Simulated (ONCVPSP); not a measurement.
## How hard is this Zr (Z = 40) ONCV potential?

* Element: zirconium (Zr)
* Generator: ONCVPSP 4.0.1
* Type: optimised norm-conserving Vanderbilt (ONCV)
* Functional: PBE
* Relativity: scalar-relativistic
* Frozen core: [Kr]
* Valence charge: 4
* Reference configuration: 4d2 5s1 (charge +1)
* Partial waves: 5s: rc 2.85 bohr, ncon 5, nbas 8, qcut 2.9 1/bohr, 2 projectors, debl 1.7 Ha; p scattering state at 0.28 Ha: rc 2.45 bohr, ncon 3, nbas 6, qcut 3.2 1/bohr, 2 projectors, debl 3.3 Ha; 4d: rc 2.60 bohr, ncon 4, nbas 9, qcut 6.9 1/bohr, 3 projectors, debl 1.9 Ha
* Local potential: polynomial inside 2.25 bohr (lpopt 4, dvloc0 2 Ha)
* Core correction: polynomial model core, fcfact 0.3

Task: For each optimised wave give the share of its norm inside rc, the residual kinetic energy above qcut (Ha) and the cutoffs (Ha) for errors of 10, 1, 0.1 and 0.01 mHa per electron.

Result:

```tsv
wave	norm inside rc	residual KE	10 mHa	1 mHa	0.1 mHa	0.01 mHa
5s	0.330	7.4e-04	1.4	3.0	17.4	21.0
s projector 2	0.149	1.6e-03	3.6	4.2	5.2	9.0
p projector 1	0.117	1.3e-03	1.8	6.0	23.6	52.2
p projector 2	0.104	8.0e-02	17.0	34.8	72.9	not reached
4d	0.737	3.4e-09	9.8	13.1	15.9	18.3
d projector 2	0.245	1.7e-07	11.6	14.9	17.9	20.3
d projector 3	0.125	1.2e-06	13.3	16.6	19.5	21.9
```

The occupied waves need 13 Ha and 17 Ha for 1 and 0.1 mHa. The cutoffs count occupied waves only; projector 2 of the p channel, the hardest unoccupied one, needs 35 Ha at the loose tolerance. Note: ghosts flagged at negative energy: s at -82.6 eV; no localised positive-energy state flagged. A true bound ghost makes a file unfit for plane-wave use.

The ONCVPSP run behind this took 5.5 s on one thread (processor not recorded).
